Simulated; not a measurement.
Fm89+, 11 electrons, occupied as [Ne] 3s1 (the NIST ground configuration).

Method: scalar-relativistic Kohn-Sham, r2SCAN, spin-polarised, spherical densities, finite nucleus; open shells are filled with parallel spins first (spin-orbit coupling, left out, can overturn this in heavy ions); meta-GGA in the generalised Kohn-Sham scheme; Fermi nuclear charge, rms radius 5.89 fm (estimated from 0.836 A^(1/3) + 0.57 fm); computed with a radial shooting solver on a logarithmic mesh with Libxc functionals.

Energy parts (eV):
| part | energy |
|---|---|
| total | -614582.41 |
| kinetic | 807407.46 |
| electron-nucleus | -1451409.56 |
| Hartree | 35237.20 |
| exchange-correlation | -5817.51 |

Orbitals (lengths in bohr, moments of r in powers of bohr):
\begin{tabular}{lrrr}
orbital & occ. & eigenvalue (eV) & <r^4> \\ \hline
1s up & 1 & -152367.8 & 1.234e-07 \\
1s down & 1 & -152359.8 & 1.234e-07 \\
2s up & 1 & -36776.99 & 0.00001530 \\
2s down & 1 & -36769.74 & 0.00001527 \\
2p up & 3 & -31376.56 & 0.00001490 \\
2p down & 3 & -31368.77 & 0.00001485 \\
3s up & 1 & -15027.02 & 0.0004178 \\
3s down & 0 & -14935.20 & 0.0004193 \\
3p up & 0 & -13469.73 & 0.0004834 \\
3p down & 0 & -13385.46 & 0.0004873 \\
4s up & 0 & -7961.074 & 0.004557 \\
\end{tabular}

The highest occupied level is 3s up at -15027.0 eV. The electron density at the nucleus is 1.339e+07 e/bohr^3 (large components only). Spin moment in Bohr magnetons: 1.

Timing: the calculation behind this took 0.11 s (wall time) on one thread (processor not recorded).
